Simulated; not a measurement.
As II, configuration [Ar] 3d10 4s2 4p2 (the NIST ground configuration).

Method: scalar-relativistic Kohn-Sham, PBE, spin-polarised, spherical densities, point nucleus; open shells are filled with parallel spins first; computed with a radial shooting solver on a logarithmic mesh with Libxc functionals.

Energy parts (eV):
part                       energy
total                  -61511.480
kinetic                 62696.821
electron-nucleus      -147966.091
Hartree                 26026.959
exchange-correlation    -2269.169

Orbitals (lengths in bohr, moments of r in powers of bohr; r(max) is where P^2 peaks; r(90%) holds 90 % of the orbital's charge):
orbital	occ.	eigenvalue (eV)	r(90%)	<1/r>	r(max)
1s up	1	-11729.28	0.0813	33.47	0.02973
1s down	1	-11729.19	0.0813	33.47	0.02973
2s up	1	-1496.412	0.314	7.369	0.1701
2s down	1	-1496.375	0.314	7.368	0.1701
2p up	3	-1313.334	0.289	7.220	0.1363
2p down	3	-1313.256	0.289	7.220	0.1363
3s up	1	-199.9745	0.893	2.385	0.5216
3s down	1	-199.8578	0.893	2.385	0.5217
3p up	3	-143.3548	0.947	2.231	0.5210
3p down	3	-143.2190	0.946	2.232	0.5210
3d up	5	-50.3450	1.14	1.906	0.4770
3d down	5	-50.1257	1.13	1.912	0.4769
4s up	1	-24.0853	2.79	0.6985	1.605
4s down	1	-22.2105	2.79	0.7054	1.583
4p up	2	-14.0790	3.47	0.5644	1.906
4p down	0	-12.1610	3.57	0.5600	1.893
5s up	0	-5.2053	7.35	0.2541	4.598

The highest occupied level is 4p up at -14.079 eV. Spin moment in Bohr magnetons: 2. Summed over all electrons, <r^2> = 29.83 bohr^2, which gives a Langevin (diamagnetic) susceptibility term of -23.6 x 10^-6 cm^3/mol.

The run behind this took 0.2 s (wall time) on one thread (processor not recorded).
